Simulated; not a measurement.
Results of a calculation; reference values are marked as such.
Hg V, configuration [Kr] 4d10 4f14 5s1.5 5p6 5d8 5f0.5 (fractional occupations, a model configuration). Level of theory: scalar-relativistic Kohn-Sham, BLYP, spin-polarised, spherical densities, point nucleus; open shells are filled with parallel spins first (spin-orbit coupling, left out, can overturn this in heavy ions) (a radial shooting solver on a logarithmic mesh with Libxc functionals).

Local quantities along the radius. ELF = 1/(1 + alpha^2) is the electron localisation function; alpha = (tau - tau_W)/tau_unif compares the Pauli kinetic energy density with that of the uniform gas (summed over spins). tau is taken from the large components.

r (bohr)     ELF    alpha
0.0006267  1.000  0.02065
0.0008493  1.000  0.02171
0.00116    0.999  0.02350
0.001572   0.999  0.02628
0.002131   0.999  0.03072
0.002888   0.999  0.03800
0.003946   0.997  0.05100
0.005348   0.994  0.07467
0.007247   0.985   0.1229
0.009822   0.949   0.2320
0.01342    0.796   0.5056
0.01819    0.476    1.050
0.02465    0.334    1.412
0.0334     0.513   0.9734
0.04563    0.729   0.6093
0.06185    0.660   0.7175
0.08382    0.371    1.302
0.1136     0.489    1.023
0.1552     0.716   0.6301
0.2103     0.433    1.145
0.285      0.370    1.304
0.3863     0.710   0.6390
0.5278     0.559   0.8874
0.7153     0.308    1.499
0.9694     0.600   0.8165
1.314      0.611   0.7978
1.795      0.285    1.583
2.432      0.040    4.901
3.297      0.007    12.05
4.468      0.003    18.89
6.104      0.000    58.25
8.272      0.000    444.0

On this mesh the ELF has minima near r = 0.025, 0.098, 0.24, 0.72 bohr, which separate the shells, and maxima near 0.053 (0.74), 0.16 (0.72), 0.39 (0.71), 1.1 (0.66).

Self-consistent cycle (total energy in hartree, residual of the potential): 1: -19576.58023, 2e+01; 2: -19608.72233, 1e+01; 3: -19616.75583, 1e+00; 4: -19616.63997, 1e+00; 5: -19616.77694, 6e-02; 6: -19616.78397, 3e-02; 7: -19616.78408, 2e-02; 8: -19616.78416, 2e-03; 9: -19616.78417, 6e-05; 10: -19616.78417, 3e-05; 11: -19616.78417, 1e-05; 12: -19616.78417, 9e-07; 13: -19616.78417, 1e-08.

The calculation behind this took 0.74 s on one thread of Intel Xeon Platinum 8259CL. The host was shared, so the time is rough.
